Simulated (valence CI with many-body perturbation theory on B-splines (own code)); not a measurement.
Mt⁹⁵⁺: electric-dipole lines

Level of theory: relativistic CI+MBPT: four valence electrons over a frozen Dirac-Fock core [Ne], radial functions for each j: 11 s, 11 p, 10 d, 8 f, 5 g, 2 h, with the one-electron correlation potential Σ1, the two-electron term Σ2, the three-electron term Σ3, Breit, model QED; selected CI, second order for the rest, scaled by the run's own slope (own B-spline code, finite nucleus).

No measured spectrum was set against this ion. As an estimate, large intervals hold to a few tenths of a per cent, small ones and those within an open d or f shell to about a per cent. Among the levels kept, up to 700 cm⁻¹ of a level comes from second order outside the variational space, and about a tenth of that is noise between levels of different J, which matters for small intervals.

Lines 151 to 200 of 522 in falling wavelength, among levels below 9122.2 eV, chosen from the strongest by gf and those to the six lowest levels. Wavelengths and rates use the calculated energies. Electric multipoles are in the length gauge with retardation, E1 and E2 with the static RPA response of the core. Weak lines are less certain than strong ones. Lines between different terms over intervals too small for the method are left out, as are lines whose strength nearly cancels. The highest levels of a list are the least certain.

Levels are named by their leading jj configuration (3d3/2^4 stands for four electrons in 3d with j = 3/2), which in mixed levels can hold well under half, so a name can repeat and another be missing. Letters in brackets count levels of one name in rising energy.

```
λ vac (Å)                           Upper                           Lower   A (s⁻¹)  S (a.u.) with core polarisation  S without
    13.85              (3s^2 3d5/2^2) J=4          (3s^2 3p3/2 3d5/2) J=4  1.50e+12                         1.76e-02   1.78e-02
    13.85      (3s 3p1/2 3d5/2^2) J=2 [a]  (3s 3p1/2 3p3/2 3d5/2) J=2 [a]  3.34e+12                         2.19e-02   2.21e-02
    13.83          (3s 3p1/2 3d5/2^2) J=5      (3s 3p1/2 3p3/2 3d5/2) J=5  1.36e+12                         1.95e-02   1.96e-02
    13.83      (3s 3p3/2^2 3d5/2) J=3 [c]                (3s 3p3/2^3) J=2  3.63e+12                         3.31e-02   3.34e-02
    13.76      (3s 3p3/2^2 3d5/2) J=2 [b]                (3s 3p3/2^3) J=2  7.06e+11                         4.54e-03   4.57e-03
    13.75           (3p1/2^2 3d5/2^2) J=4  (3s 3p1/2 3d3/2 3d5/2) J=4 [a]  5.71e+11                         6.60e-03   6.65e-03
    13.75      (3s 3p1/2 3d5/2^2) J=1 [a]  (3s 3p1/2 3p3/2 3d5/2) J=1 [a]  1.44e+12                         5.53e-03   5.57e-03
    13.74       (3p1/2^2 3d3/2 3d5/2) J=3      (3s 3p1/2 3d3/2^2) J=2 [a]  6.07e+11                         5.44e-03   5.48e-03
    13.74  (3s 3p1/2 3d3/2 3d5/2) J=4 [d]  (3s 3p1/2 3p3/2 3d3/2) J=3 [b]  8.56e+11                         9.86e-03   9.93e-03
    13.74          (3s 3p1/2^2 3d5/2) J=2          (3s 3p1/2^2 3p3/2) J=2  3.49e+11                         2.23e-03   2.25e-03
    13.71      (3s 3p1/2 3d5/2^2) J=4 [a]  (3s 3p1/2 3p3/2 3d5/2) J=4 [a]  1.45e+12                         1.66e-02   1.67e-02
    5.579              (3s^2 3p3/2^2) J=2          (3s^2 3p1/2 3d3/2) J=2  1.53e+10                         6.57e-06   6.65e-06
    5.569              (3s^2 3p3/2^2) J=2          (3s 3p1/2^2 3p3/2) J=1  1.30e+11                         5.53e-05   5.58e-05
    5.487              (3s^2 3p3/2^2) J=0          (3s 3p1/2^2 3p3/2) J=1  1.21e+11                         9.83e-06   9.93e-06
    5.486              (3s^2 3p3/2^2) J=2          (3s 3p1/2^2 3p3/2) J=2  4.37e+10                         1.78e-05   1.80e-05
    4.433      (3s 3p3/2 3d3/2^2) J=3 [a]  (3s 3p1/2 3p3/2 3d3/2) J=2 [f]  7.14e+12                         2.15e-03   2.17e-03
    4.407      (3s 3p3/2^2 3d5/2) J=4 [a]          (3s^2 3p3/2 3d5/2) J=3  1.57e+13                         5.96e-03   6.02e-03
    4.400       (3p1/2 3p3/2 3d3/2^2) J=3      (3s 3p1/2 3d3/2^2) J=2 [b]  6.40e+12                         1.88e-03   1.90e-03
    4.378      (3s 3p3/2^2 3d3/2) J=3 [a]          (3s^2 3p3/2 3d3/2) J=2  2.20e+13                         6.39e-03   6.46e-03
    4.376          (3s 3p3/2^2 3d5/2) J=0          (3s^2 3p3/2 3d5/2) J=1  3.43e+13                         1.42e-03   1.43e-03
    4.369  (3s 3p1/2 3p3/2 3d3/2) J=2 [a]          (3s^2 3p1/2 3d3/2) J=2  2.16e+12                         4.45e-04   4.49e-04
    4.363  (3s 3p1/2 3p3/2 3d3/2) J=2 [a]          (3s 3p1/2^2 3p3/2) J=1  1.46e+12                         2.99e-04   3.02e-04
    4.362      (3s 3p1/2 3p3/2^2) J=2 [a]          (3s^2 3p1/2 3p3/2) J=2  2.71e+11                         5.55e-05   5.63e-05
    4.360      (3s 3p3/2 3d3/2^2) J=2 [a]  (3s 3p1/2 3p3/2 3d3/2) J=1 [d]  2.09e+13                         4.27e-03   4.32e-03
    4.357  (3s 3p1/2 3p3/2 3d5/2) J=2 [a]          (3s^2 3p1/2 3d5/2) J=2  1.18e+13                         2.42e-03   2.44e-03
    4.352  (3s 3p1/2 3p3/2 3d3/2) J=1 [a]          (3s^2 3p1/2 3d3/2) J=2  1.20e+12                         1.46e-04   1.47e-04
    4.351      (3s 3p3/2^2 3d3/2) J=2 [b]          (3s^2 3p3/2 3d3/2) J=1  2.00e+13                         4.06e-03   4.10e-03
    4.351      (3s 3p1/2 3p3/2 3d3/2) J=0          (3s 3p1/2^2 3p3/2) J=1  6.82e+11                         2.77e-05   2.80e-05
    4.343          (3s 3p3/2^2 3d5/2) J=5          (3s^2 3p3/2 3d5/2) J=4  3.19e+13                         1.42e-02   1.44e-02
    4.343      (3s 3p1/2 3p3/2^2) J=2 [a]          (3s^2 3p1/2 3p3/2) J=1  2.12e+13                         4.29e-03   4.33e-03
    4.339  (3s 3p1/2 3p3/2 3d3/2) J=2 [d]          (3s^2 3p1/2 3d3/2) J=1  1.33e+13                         2.69e-03   2.72e-03
    4.338  (3s 3p1/2 3p3/2 3d3/2) J=3 [a]          (3s^2 3p1/2 3d3/2) J=2  1.46e+12                         4.12e-04   4.16e-04
    4.334      (3s 3p3/2^2 3d5/2) J=4 [a]          (3s^2 3p3/2 3d5/2) J=4  2.22e+13                         8.04e-03   8.12e-03
    4.333      (3s 3p3/2 3d3/2^2) J=3 [a]  (3s 3p1/2 3p3/2 3d3/2) J=2 [e]  3.83e+13                         1.08e-02   1.09e-02
    4.332   (3p1/2 3p3/2^2 3d3/2) J=1 [a]  (3s 3p1/2 3p3/2 3d3/2) J=1 [b]  3.65e+13                         4.39e-03   4.44e-03
    4.331       (3p1/2 3p3/2^2 3d3/2) J=3  (3s 3p1/2 3p3/2 3d3/2) J=2 [d]  7.18e+12                         2.01e-03   2.04e-03
    4.328          (3s 3p3/2^2 3d3/2) J=4          (3s^2 3p3/2 3d3/2) J=3  5.62e+13                         2.03e-02   2.05e-02
    4.328       (3p1/2 3p3/2^2 3d3/2) J=0  (3s 3p1/2 3p3/2 3d3/2) J=1 [c]  8.02e+13                         3.21e-03   3.24e-03
    4.318      (3s 3p3/2^2 3d3/2) J=1 [a]      (3s 3p1/2 3p3/2^2) J=1 [b]  3.53e+13                         4.20e-03   4.25e-03
    4.317  (3s 3p1/2 3p3/2 3d5/2) J=3 [b]          (3s^2 3p1/2 3d5/2) J=3  1.09e+13                         3.04e-03   3.07e-03
    4.313       (3p1/2 3p3/2^2 3d3/2) J=3  (3s 3p1/2 3p3/2 3d3/2) J=3 [c]  6.23e+12                         1.73e-03   1.74e-03
    4.312       (3p1/2 3p3/2^2 3d3/2) J=4  (3s 3p1/2 3p3/2 3d3/2) J=3 [c]  1.18e+13                         4.20e-03   4.24e-03
    4.312          (3s 3p1/2 3p3/2^2) J=3          (3s^2 3p1/2 3p3/2) J=2  1.47e+13                         4.07e-03   4.11e-03
    4.312  (3s 3p1/2 3p3/2 3d3/2) J=2 [a]          (3s 3p1/2^2 3p3/2) J=2  1.02e+11                         2.02e-05   2.02e-05
    4.304   (3p1/2 3p3/2^2 3d3/2) J=2 [a]  (3s 3p1/2 3p3/2 3d3/2) J=2 [c]  2.67e+13                         5.25e-03   5.31e-03
    4.304  (3s 3p1/2 3p3/2 3d5/2) J=4 [b]          (3s^2 3p1/2 3d5/2) J=3  7.43e+12                         2.63e-03   2.66e-03
    4.303       (3p1/2 3p3/2 3d3/2^2) J=3       (3p1/2^2 3p3/2 3d3/2) J=3  7.10e+12                         1.95e-03   1.97e-03
    4.300   (3p1/2 3p3/2^2 3d3/2) J=1 [b]          (3s^2 3d3/2^2) J=0 [a]  4.47e+13                         5.26e-03   5.31e-03
    4.298      (3s 3p3/2 3d3/2^2) J=2 [a]  (3s 3p1/2 3p3/2 3d3/2) J=2 [d]  6.53e+12                         1.28e-03   1.29e-03
    4.298       (3p1/2 3p3/2 3d3/2^2) J=2       (3p1/2^2 3p3/2 3d3/2) J=1  6.83e+12                         1.34e-03   1.35e-03
```

The calculation behind this took 3.5 min of wall time on one thread of Arm Neoverse N1. The host was shared, so the time is rough.
